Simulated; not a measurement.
Candidate structures and what became of them. [digermane]+. Multiplicity 2 throughout.

Atoms are numbered as in this force-field geometry, which each start damages in one way (it is not the cation's minimum, where the Ge–Ge bond is much longer):

```xyz
8

Ge    -1.1727     0.1204    -0.0203
Ge     1.1752    -0.1164     0.0202
H     -1.8254    -0.7018    -1.0903
H     -1.6293     1.5278    -0.2485
H     -1.8192    -0.3125     1.2602
H      1.6230    -1.4557     0.5234
H      1.8522     0.8982     0.8896
H      1.7962     0.0401    -1.3344
```
Charge +1, spin multiplicity 2.

The numbers below are results of PBE/def2-TZVP, unrestricted, not measurements.

|  | start | first stationary point | final structure | point group | ΔE (kcal/mol) |
|---|---|---|---|---|---|
| A | every atom displaced at random, sigma 0.20 A | minimum | same bonds | D3d | 0.0 |
| B | all coordinates scaled by 0.88 | minimum | same bonds | D3d | 0.0 |
| C | bond Ge2-H8 stretched by 0.5 A | minimum | same bonds | D3d | 0.0 |
| D | every atom displaced at random, sigma 0.10 A | minimum | same bonds | D3d | 0.0 |
| E | every atom displaced at random, sigma 0.30 A | minimum | same bonds | D3d | 0.0 |
| F | bond Ge1-H4 stretched by 0.9 A | minimum | same bonds | D3d | 0.0 |
| G | every atom displaced at random, sigma 0.40 A | minimum | same bonds | D3d | 0.0 |

ΔE is the electronic energy of the final structure above the lowest one found. Bonds are judged by distance (1.2 times the sum of covalent radii, 1.32 for bridging hydrogen, 1.5 where pieces are held stiffly; atoms across a flat four-ring of two O, N, S or halogen bridges, and doubly bridged s-block atoms, are not joined). These are local relaxations, not a global search.
